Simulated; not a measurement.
Reaction (redistribution): `C[O][Zn][CH3]` + `BNC=C` → `C=C[NH][Zn][CH3]` + `BOC`

Program: an electronic-structure code. Geometries: PBE0-D4/def2-TZVP. ΔE: electronic, gas phase. CCSD(T)/CBS is the MP2 limit (def2-TZVPP, def2-QZVPP) plus CCSD(T) − MP2 in def2-TZVPP, frozen cores. Functionals use def2-TZVPP. Scalar relativity is left out up to krypton. One conformer a species, not always the lowest.

**Question.** Is it downhill or uphill in electronic energy at CCSD(T)/CBS, and by how much? (Estimate.)

**Answer.** The calculation gave: Uphill: ΔE = +10.5 kJ/mol.

**Question.** What do these levels give: ωB97M-V, PBE0, r2SCAN0, CCSD(T)/def2-TZVPP, MP2/CBS(def2), CCSD/CBS(def2)? (Best estimate.)

**Answer.** Computed: ωB97M-V 8.2, PBE0 11.6, r2SCAN0 10.1, CCSD(T)/def2-TZVPP 8.3, MP2/CBS(def2) 9.4, CCSD/CBS(def2) 11.3 kJ/mol.

Largest T1 diagnostic among the species: 0.015.

From BLYP to BHLYP (50 % exact exchange), in def2-TZVPP and without D4, ΔE moves by −3.8 kJ/mol. Leaving LDA and LC-ωPBE aside and taking each functional with its dispersion term where it has one, the values, not all of them listed here, spread over 4.5 kJ/mol, from ωB97M-V to BLYP-D4. LDA lies −3.9 kJ/mol from PBE without D4.

Wall times of runs on species here: PBE0-D4/def2-TZVP vibrational analysis (4 runs), 28 s to 3 min each. They ran on 2 to 4 threads of various AMD EPYC and Arm Neoverse processors, plus one NVIDIA H100 GPU for one of the runs. Shared hosts and GPUs; development build.
